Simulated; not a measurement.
**Cost against result**

Saddle point of C₂H₉AlS, closed shell (C₂H₇Al ([CH3][AlH][CH3]) + H₂S → C₂H₇AlS ([CH3][Al]([CH3])[SH]) + H₂; bonds formed: H2–H5; dative contacts that become bonds: Al1–S6; bonds broken: Al1–H2, H5–S6), PBE0-D4/def2-TZVP structure:

```xyz
13
angstrom
Al 0.1479 -0.0869 -0.1864
H 1.6687 0.2626 -0.8627
C 0.2893 -1.0019 1.5322
C -1.1991 -0.3385 -1.5751
H 1.3149 1.3713 -0.5082
S 0.3152 2.3434 0.1740
H 1.1517 -0.6635 2.1134
H -0.6073 -0.8332 2.1377
H 0.3914 -2.0834 1.3988
H -1.1509 -1.3473 -1.9977
H -2.2072 -0.2014 -1.1705
H -1.0744 0.3678 -2.4009
H 0.9597 2.2108 1.3454
```

Barriers are electronic and count from the start structure reached by relaxing down the imaginary mode.

Basis: as named in each row; cores frozen in the correlated methods. B3LYP uses VWN-RPA correlation. Extrapolation: Hartree–Fock as exp(−7.88 √X), correlation as X^−2.97.

Times are rough, for one single point on 4 threads of a shared host (Arm Neoverse V1).

The estimate by CCSD(T) at an estimated basis limit (MP2 extrapolated from triple and quadruple zeta, plus CCSD(T) − MP2 in triple zeta) is 11.98 kcal/mol.

```
      method       basis  time (s)  barrier (kcal/mol)  method less estimate
          HF      STO-3G   under 1               44.04                 32.06
      PBE-D4      STO-3G   under 1               16.43                  4.45
       SPW92    def2-SVP   under 1                1.08                -10.90
    B3LYP-D4       6-31G   under 1               12.75                  0.77
      PBE-D4    def2-SVP         1                4.79                 -7.19
     PBE0-D4    def2-SVP         1                8.11                 -3.87
       SPW92  def2-TZVPP         1                1.49                -10.49
      PBE-D4  def2-TZVPP         2                5.03                 -6.95
     BLYP-D4  def2-TZVPP         2                8.06                 -3.92
    BHLYP-D4  def2-TZVPP         3               13.98                  2.00
    B3LYP-D4  def2-TZVPP         3               10.18                 -1.80
CAM-B3LYP-D4  def2-TZVPP         4               11.95                 -0.03
     PBE0-D4  def2-TZVPP         4                8.00                 -3.98
     CCSD(T)    def2-SVP         4               14.84                  2.86
   r2SCAN-D4  def2-TZVPP         5                6.31                 -5.68
     wB97M-V    def2-SVP         5               11.79                 -0.19
  r2SCAN0-D4  def2-TZVPP         6                8.78                 -3.20
      B2PLYP  def2-TZVPP         6               11.32                 -0.66
    PBE-QIDH  def2-TZVPP         6               10.74                 -1.24
  RPA on PBE  def2-TZVPP         6               13.50                  1.52
     wB97X-V  def2-TZVPP         8               12.68                  0.70
     wB97M-V  def2-TZVPP        10               12.12                  0.14
      B97M-V  def2-TZVPP        11                9.11                 -2.87
         MP2  def2-QZVPP        27               11.11                 -0.88
     CCSD(T)  def2-TZVPP       150               12.87                  0.89
```

All methods are single points on the PBE0-D4 structures.

The T1 diagnostic stays at or below 0.011.

Exchanges of this kind with a chalcogen hydride build sulfide and selenide films.

Labels in which every atom is bracketed show which atoms are joined, not bond orders.
